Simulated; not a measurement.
An input meant for Fe(PH3)2(CO)3 (C3H6FeO3P2) (charge 0, singlet).

```yaml
crystal:
  periodic: [false, false, false]
  atoms:
    - {symbol: Fe, position_ang: [0.001026, 0.003104, -0.001330]}
    - {symbol: P, position_ang: [-0.002237, -0.004645, 2.170825]}
    - {symbol: H, position_ang: [0.704909, 1.006343, 2.879694]}
    - {symbol: H, position_ang: [0.519969, -1.129019, 2.869132]}
    - {symbol: H, position_ang: [-1.236549, 0.098705, 2.871130]}
    - {symbol: P, position_ang: [-0.004685, 0.002575, -2.173147]}
    - {symbol: H, position_ang: [0.639854, -1.053325, -2.876190]}
    - {symbol: H, position_ang: [0.583007, 1.089406, -2.878847]}
    - {symbol: H, position_ang: [-1.243921, -0.031281, -2.871530]}
    - {symbol: C, position_ang: [1.768086, -0.008632, -0.001130]}
    - {symbol: O, position_ang: [2.930201, -0.017528, -0.000932]}
    - {symbol: C, position_ang: [-0.866330, 1.543095, 0.003748]}
    - {symbol: O, position_ang: [-1.436816, 2.555589, 0.009774]}
    - {symbol: C, position_ang: [-0.888262, -1.523567, -0.001672]}
    - {symbol: O, position_ang: [-1.468264, -2.530821, 0.000473]}
basis:
  gaussian: {orbitals: pcseg-2}
total_charge: -2
hamiltonian: {xc: {name: SVWN5}}
scf: {lower_state_search: off}
```

```sh
$ dft run in.yaml --threads 4 --pin off --events-out ev --progress --plain --max-ram 8704MiB
```

Shortened log:

```
Functional definition: SVWN5
2200 factors; their error is unknown
mean field evaluation 1: about -62107.1524 eV, gradient 7.6e1 eV
mean field evaluation 2: about -61903.6688 eV, gradient 4.0e2 eV
mean field evaluation 4: about -62097.8821 eV, gradient 1.2e2 eV
mean field evaluation 8: about -62114.2300 eV, gradient 3.1e-1 eV
mean field -62114.23009693 eV, -2282.6558535249 hartree, gradient 1.7e-6 eV, S^2 0.000000; 0 other end points of the search recorded, 0 dependent functions left out
reference -62114.23014486 eV, -2282.6558552864 hartree; 53, 53 occupied and 335, 335 virtual orbitals, 2200 factors
Total energy: -62114.23014486 eV, -2282.6558552864 hartree
Checks for a lower state left out: stability, starts, cluster_reference, orbital_swaps, neighbouring_geometries, increment
```

In this input the charge is far from what the species holds (-2 typed, 0 meant). Self-consistency was reached. The result belongs to that input, not to the species as meant.

A multiply charged anion in the gas phase is held together partly by the finite basis. The highest occupied level of an anion often lies above zero with these methods, and sets without diffuse functions describe the outer electron poorly. This restricted singlet of an open-shell metal wasn't tested against broken symmetry or higher spin.

Run time: the calculation behind this (15 atoms in its input) needed 6.5 s of wall time on 4 threads of Arm Neoverse N1. The host was shared, and the program was a development build.
